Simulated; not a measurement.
Reactions of CH4ClFGeO, SMILES `C[O][GeH]([F])[Cl]`.

Calculated with an electronic-structure code (gas phase, PBE0-D4/def2-TZVP geometries, no zero-point term in ΔE). CCSD(T)/CBS adds triple-zeta CCSD(T) − MP2 to the extrapolated MP2 energy (def2 sets, frozen cores). This one scheme is used for every species. DFT in def2-TZVPP. B3LYP here is the variant with VWN-RPA as its local correlation; programs differ in this. Elements past krypton have def2 core potentials. For Ge, I, Sn outer-core shells are correlated without core-valence functions, which leaves a few kJ/mol of doubt a bond. Scalar relativity is left out up to krypton. One conformer a species, not always the lowest.

```csv
reaction,ωB97M-V (eV),B3LYP-D4 (eV),B2PLYP (eV),MP2/CBS(def2) (eV),CCSD(T)/CBS(def2) (eV)
`C[O][GeH]([F])[Cl]` + `O[SiH2][SiH3]` → `[F][GeH2][Cl]` + `CO[SiH2][SiH2]O`,-0.40,-0.41,-0.39,-0.39,-0.38
`C[O][GeH]([F])[Cl]` + `N=C=C(N)O` → `C[O][Ge]([OH])([F])[Cl]` + `N=C=CN`,-1.28,-1.24,-1.31,-1.40,-1.33
`C[O][GeH]([F])[Cl]` + `CSC[SiH2]O` → `C[O][GeH]([F])[S]C` + `O[SiH2]CCl`,0.49,0.46,0.47,0.51,0.47
`C[O][GeH]([F])[Cl]` + H₂S → `C[O][GeH]([F])[SH]` + HCl,0.23,0.22,0.24,0.20,0.21
`C[O][GeH]([F])[Cl]` + `[O]=[Al][OH]` → `C[O][GeH]([OH])[F]` + `[O]=[Al][Cl]`,0.00,0.01,-0.01,0.00,-0.03
`C[O][GeH]([F])[Cl]` + `[SH][Sn]([SH])([Cl])[Cl]` → `C[O][GeH]([F])[SH]` + `[SH][Sn]([Cl])([Cl])[Cl]`,0.02,0.02,0.03,0.04,0.02
`C[O][GeH]([F])[Cl]` + `C=C=CN` → `C[O][GeH]([NH2])[Cl]` + `C=C=CF`,0.85,0.87,0.89,0.92,0.85
`C[O][GeH]([F])[Cl]` + `[GeH3][I]` → `[F][GeH]([Cl])[I]` + `C[O][GeH3]`,0.24,0.21,0.23,0.24,0.25
`C[O][GeH]([F])[Cl]` + `[OH][GeH]1[O][SiH2]1` → `C[O][GeH]([OH])[Cl]` + `[F][GeH]1[O][SiH2]1`,-0.06,-0.06,-0.05,-0.04,-0.05
`C[O][GeH]([F])[Cl]` + NH₃ → `C[O][GeH]([NH2])[Cl]` + H–F,0.54,0.55,0.57,0.42,0.46
```

Largest T1 diagnostic: 0.024, for `[O]=[Al][Cl]`.

Wall times of runs on species here (2 to 13 atoms): PBE0-D4/def2-TZVPP single point (29 runs), 0.15 to 7.5 s each on 2 to 4 threads, plus one NVIDIA H100 GPU for 2 of the runs; PBE0-D4/def2-TZVP vibrational analysis (22 runs), 1.2 s to 3.4 min each on 2 to 4 threads. They ran on various AMD EPYC, Arm Neoverse and Intel Xeon processors (where recorded). Some hosts and some GPUs were shared, and the program was a development build.
